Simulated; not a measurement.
Consider the ligand exchange at the Si–C bond: `[BH2][AlH][CH2][SiH3]` + `OB(Cl)CF` → `FCB(Cl)O[SiH3]` + `[BH2][AlH][CH3]`.

Gas-phase electronic energies from the program, PBE0-D4/def2-TZVP geometries. CBS: MP2 limit from def2 TZ/QZ plus the TZ coupled-cluster correction, frozen cores. Each species was taken in one conformer, which may not be the lowest.

```
             level  ΔE (kJ/mol)
   CCSD/def2-TZVPP        -89.2
SCS-MP2/def2-QZVPP        -93.5
```

Problem. What does CCSD(T)/CBS give? (An estimate is asked.)

Solution. Computed: -88.0 kJ/mol. The listed levels differ from it by -1.2, -5.5 kJ/mol.

Largest T1 diagnostic among the species: 0.012.

In def2-TZVPP, CCSD(T) changes the Hartree–Fock value by +21.3 kJ/mol (the triples alone add +2.7 kJ/mol) and MP2 changes it by +20.0 kJ/mol. From PBE to PBE0 (25 % exact exchange), in def2-TZVPP and without D4, ΔE moves by −3.4 kJ/mol.

CCSD(T)/CBS has its own doubt, a few kJ/mol and more with outer-core shells, so smaller differences from it don't rank the levels.

Wall times of runs on species here (8 to 12 atoms): PBE0-D4/def2-TZVPP single point (4 runs), 2.5 to 4.3 s each; CCSD(T)/def2-TZVPP single point (4 runs), 32 s to 9.5 min each. They ran on 2 to 4 threads of Arm Neoverse V1 or Arm Neoverse V2. The hosts were shared, so the times are rough. The program was a development build.
